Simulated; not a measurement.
The numbers below are computed, except where a source is named.
Species: As4+. Configuration: [Ar] 3d10 4s1.

Level of theory: Dirac Kohn-Sham, PBE, spin-unpolarised, spherical densities, point nucleus (a radial shooting solver on a logarithmic mesh with Libxc functionals).

Energy parts (hartree):
part                       energy
total                 -2257.05350
kinetic                2308.09857
electron-nucleus      -5394.57149
Hartree                 911.82677
exchange-correlation    -82.40735

Orbitals (lengths in bohr, moments of r in powers of bohr; r(90%) holds 90 % of the orbital's charge):
orbital  occ.  eigenvalue (hartree)   <1/r>       <r^4>     <r^2>  r(90%)  small-component weight
1s1/2       2             -432.4443   33.47  0.00001999  0.002786  0.0813                1.43e-02
2s1/2       2             -56.47398   7.417    0.004066   0.04841   0.314                2.78e-03
2p1/2       2             -50.65656   7.381    0.002835   0.03745   0.286                2.77e-03
2p3/2       4             -49.31234   7.166    0.003039   0.03892   0.291                2.72e-03
3s1/2       2              -8.83854   2.396      0.2711    0.4115   0.892                6.49e-04
3p1/2       2              -6.88194   2.273      0.3245    0.4353   0.933                5.99e-04
3p3/2       4              -6.69690   2.222      0.3470    0.4502   0.949                5.83e-04
3d3/2       4              -3.34522   1.933      0.6744    0.5516    1.11                4.62e-04
3d5/2       6              -3.31801   1.920      0.6914    0.5587    1.11                4.57e-04
4s1/2       1              -2.09355  0.7922       14.99     3.170    2.44                1.14e-04

The highest occupied level is 4s1/2 at -56.968 eV. The density falls to 0.001 e/bohr^3 at r = 2.84 bohr.

Run time: the calculation behind this took 0.13 s of wall time on one thread (processor not recorded).
